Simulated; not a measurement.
Program: an electronic-structure code.

Input file:

```yaml
crystal:
  periodic: [false, false, false]
  atoms:
    - { symbol: B, position_ang: [0.014516, -1.305411, -0.247494] }
    - { symbol: Br, position_ang: [1.071776, -2.658545, -1.135204] }
    - { symbol: "N", position_ang: [0.423411, 0.022317, -0.252722] }
    - { symbol: C, position_ang: [-0.274077, 1.121628, 0.371088] }
    - { symbol: H, position_ang: [1.283818, 0.258097, -0.730854] }
    - { symbol: F, position_ang: [-1.105157, -1.683141, 0.361954] }
    - { symbol: H, position_ang: [0.342178, 1.611041, 1.143392] }
    - { symbol: H, position_ang: [-1.185661, 0.746328, 0.854273] }
    - { symbol: H, position_ang: [-0.570806, 1.887684, -0.364333] }
basis:
  gaussian: { orbitals: def2-SVP }
hamiltonian:
  xc: pbe0
neb:
  order_check: false
  images: 1
  f_tol: 0.03
  max_iterations: 8
  climbing: true
  final_atoms:
    - { symbol: H, position_ang: [-0.11462402, 1.60397402, -0.67997765] }
    - { symbol: H, position_ang: [-0.96443879, 1.75221096, 0.87763656] }
    - { symbol: H, position_ang: [0.76822528, 1.34393318, 0.83977093] }
    - { symbol: F, position_ang: [-1.38889762, -2.57728869, 0.39253455] }
    - { symbol: H, position_ang: [1.09137983, -0.78553864, -0.81166652] }
    - { symbol: C, position_ang: [-0.19728868, 1.17716305, 0.33356791] }
    - { symbol: "N", position_ang: [-0.5236432, -0.19334116, 0.28857541] }
    - { symbol: Br, position_ang: [2.29392013, -0.9645225, -1.59102607] }
    - { symbol: B, position_ang: [-0.96463493, -1.35659221, 0.35068488] }
  initial_path: idpp
```

Command:

```bash
$ dft run input.yaml --threads 2 --pin off --max-ram 3072MiB --backend cpu --events-out ev --progress --plain --runs-dir out
```

Does this input run?

The input was rejected before any iteration.

```
Error: 8 input errors — fix all and re-run
  1. invalid value for `neb.final_atoms`: atom 0 is H but atom 0 of crystal.atoms is B — the final endpoint must list the same atoms in the same order
  2. invalid value for `neb.final_atoms`: atom 1 is H but atom 1 of crystal.atoms is Br — the final endpoint must list the same atoms in the same order
  3. invalid value for `neb.final_atoms`: atom 2 is H but atom 2 of crystal.atoms is N — the final endpoint must list the same atoms in the same order
  4. invalid value for `neb.final_atoms`: atom 3 is F but atom 3 of crystal.atoms is C — the final endpoint must list the same atoms in the same order
  5. invalid value for `neb.final_atoms`: atom 5 is C but atom 5 of crystal.atoms is F — the final endpoint must list the same atoms in the same order
  6. invalid value for `neb.final_atoms`: atom 6 is N but atom 6 of crystal.atoms is H — the final endpoint must list the same atoms in the same order
  7. invalid value for `neb.final_atoms`: atom 7 is Br but atom 7 of crystal.atoms is H — the final endpoint must list the same atoms in the same order
  8. invalid value for `neb.final_atoms`: atom 8 is B but atom 8 of crystal.atoms is H — the final endpoint must list the same atoms in the same order
```

Timing: the PBE0/def2-SVP path search behind this (9 atoms in its input) lasted 0.03 s of wall time on 2 threads of Arm Neoverse V1. The host was shared, so the time is rough. The program was a development build.
